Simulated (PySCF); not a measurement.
C3H7O (SMILES CC(C)=[OH+]), charge +1, singlet, geometry from GFN2-xTB. Base run: PySCF with HF/STO-3G.

Here is a job for PySCF.
```python
from pyscf import gto, scf

mol = gto.Mole()
mol.atom = '''
    C     1.269542   -0.515835    0.423476
    C     0.009145    0.056029   -0.041316
    C    -1.267607   -0.543796    0.336883
    O     0.086057    1.089947   -0.772976
    H     1.180303   -0.953874    1.415961
    H     1.542131   -1.338677   -0.247754
    H     2.079476    0.210602    0.376757
    H    -2.089298   -0.258307   -0.319501
    H    -1.521173   -0.202267    1.347803
    H    -1.198735   -1.628863    0.409016
    H    -0.747642    1.473420   -1.112737
'''
mol.basis = 'sto-3g'
mol.charge = 1
mol.spin = 0
mol.verbose = 4
mol.build()

mf = scf.RHF(mol)
mf.kernel()
mf.analyze()
```

Each row names what was changed in the base input (with any setting that the change needs).

```csv
change,ΔE vs base (mEh),fitting functions
base,0.000,-
auxbasis = def2-universal-jkfit,-0.441,428
auxbasis = even-tempered beta=3.0,-3.952,153
auxbasis = def2-tzvp-ri,-0.377,409
auxbasis = autoaux,-1.987,313
auxbasis = cc-pvtz-ri,-0.411,534
auxbasis = def2-universal-jfit,(withheld),(withheld)
auxbasis = cc-pvdz-jkfit,(withheld),(withheld)
auxbasis = even-tempered beta=1.6,(withheld),(withheld)
auxbasis = cc-pvtz-jkfit,-0.007,526
```

Question: Complete the blanks.

Answer: 
- auxbasis = def2-universal-jfit, ΔE vs base (mEh): 1.673
- auxbasis = def2-universal-jfit, fitting functions: 273
- auxbasis = cc-pvdz-jkfit, ΔE vs base (mEh): 0.163
- auxbasis = cc-pvdz-jkfit, fitting functions: 441
- auxbasis = even-tempered beta=1.6, ΔE vs base (mEh): -1.824
- auxbasis = even-tempered beta=1.6, fitting functions: 329

A fitting set is made for a task (jfit for Coulomb, jkfit for Coulomb and exchange, ri for correlation) and for a family of orbital bases.
